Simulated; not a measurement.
A set of 12 reactions (redistribution), with CCSD(T)/CBS values in kJ/mol:

| reaction | ΔE |
| --- | --- |
| `[SiH3]NBS` + `[F][GaH][Cl]` → `BN[SiH3]` + `[F][Ga]([SH])[Cl]` | -14.4 |
| `CC1=CC(C(F)(F)F)=[O+][Ti-]([F])([F])([Cl])[O]1` + `[CH3][Ti]([OH])([Cl])[Cl]` → `[CH3][Ti]([F])([F])[Cl]` + `CC1=CC(C(F)(F)F)=[O+][Ti-]([OH])([Cl])([Cl])[O]1` | 7.4 |
| `C=N[SiH](C)Cl` + `C[SiH2][SiH2]Cl` → `C[SiH2][SiH](C)Cl` + `C=N[SiH2]Cl` | 5.5 |
| `B[SiH](C)CC` + `[F][GeH2][SiH2][SiH3]` → `[BH2][GeH2][SiH2][SiH3]` + `CC[SiH](C)F` | -124.7 |
| `S[SiH]1CN1` + `[SH][SnH2][SH]` → `C1N[SiH2]1` + `[SH][SnH]([SH])[SH]` | -4.1 |
| `F[SiH](F)Br` + `[OH][AlH][CH2]N[SiH3]` → `F[SiH](Br)N[SiH3]` + `[OH][AlH][CH2]F` | 91.2 |
| `C[B](F)[SnH3]` + `CC[NH][AlH2]` → `C[B](F)[AlH2]` + `CC[NH][SnH3]` | 141.0 |
| `C[Si](N)(F)Cl` + `O[BH][GeH3]` → `C[Si](N)(F)BO` + `[Cl][GeH3]` | 64.5 |
| `C=N[SiH2]O[SiH3]` + `[SiH3]N1BC1` → `C=N[SiH2]N1BC1` + `[SiH3]O[SiH3]` | 7.3 |
| `[AlH2][S][SnH3]` + `[SiH3]NCS` → `[AlH2][NH]CS` + `[SiH3][S][SnH3]` | 9.2 |
| `CC[SiH](O)P` + `OBS` → `PBS` + `CC[SiH](O)O` | 0.8 |
| `BCBO` + `BOC#N` → `N#COBO` + `BCB` | -0.3 |

Computed with an electronic-structure code on PBE0-D4/def2-TZVP structures; ΔE is electronic, products minus reactants. CCSD(T)/CBS is the MP2 limit (def2-TZVPP, def2-QZVPP) plus CCSD(T) − MP2 in def2-TZVPP, frozen cores. This one scheme is used for every species. Functionals use def2-TZVPP. B3LYP here is the variant with VWN-RPA as its local correlation; programs differ in this. def2 core potentials past Kr. For Br, Ga, Ge, Sn, Ti outer-core shells are correlated without core-valence functions, which leaves a few kJ/mol of doubt a bond. Scalar relativity is left out up to krypton. One conformer a species, not always the lowest.

(1) Give the mean, mean absolute and largest difference (level minus CCSD(T)/CBS, kJ/mol) for: PBE-D4, PBE0-D4, ωB97X-V, PBE, r2SCAN, PBE0, B3LYP, HF/def2-TZVPP, SCS-MP2/def2-TZVPP, CCSD(T)/def2-TZVPP, HF/def2-QZVPP, MP2/def2-QZVPP, HF/CBS(def2), CCSD/CBS(def2). (Estimate.)

The largest T1 diagnostic in the set is 0.022, for `[CH3][Ti]([OH])([Cl])[Cl]` (customary mark 0.02).

CCSD(T)/CBS is a level of theory with its own doubt, and the functionals carry their triple-zeta basis error, so these figures describe this set and don't rank the functionals.

## Answers

(1) The program gave:
```csv
level,mean,mean absolute,largest
PBE-D4,1.5,4.7,14.7
PBE0-D4,1.6,3.4,9.9
ωB97X-V,1.0,4.0,13.5
PBE,1.4,5.0,15.8
r2SCAN,1.7,3.1,7.4
PBE0,1.5,3.9,10.8
B3LYP,0.0,4.3,-13.5
HF/def2-TZVPP,-1.0,7.7,-19.0
SCS-MP2/def2-TZVPP,-0.1,1.8,5.5
CCSD(T)/def2-TZVPP,0.6,1.5,4.9
HF/def2-QZVPP,-0.8,7.6,-16.8
MP2/def2-QZVPP,0.4,2.1,6.0
HF/CBS(def2),-0.8,7.6,-16.5
CCSD/CBS(def2),0.0,1.0,2.4
```

Wall times of runs on species here (4 to 19 atoms): PBE-D4/def2-TZVPP single point (48 runs), 0.85 to 6.5 s each on 2 to 11 threads, plus one NVIDIA H100 GPU for 4 of the runs; wB97X-V/def2-TZVPP single point (48 runs), 2.1 to 19 s each on 2 to 11 threads, plus one NVIDIA H100 GPU for 4 of the runs; PBE0-D4/def2-TZVP relaxation (48 runs), 4.6 s to 3.2 min each on 2 to 11 threads, plus one NVIDIA H100 GPU for 4 of the runs; PBE0-D4/def2-TZVP vibrational analysis (34 runs), 14 s to 7.8 min each on 2 to 4 threads. They ran on various AMD EPYC, Arm Neoverse and Intel Xeon processors (where recorded). Some hosts and some GPUs were shared with other jobs. The program was a development build.
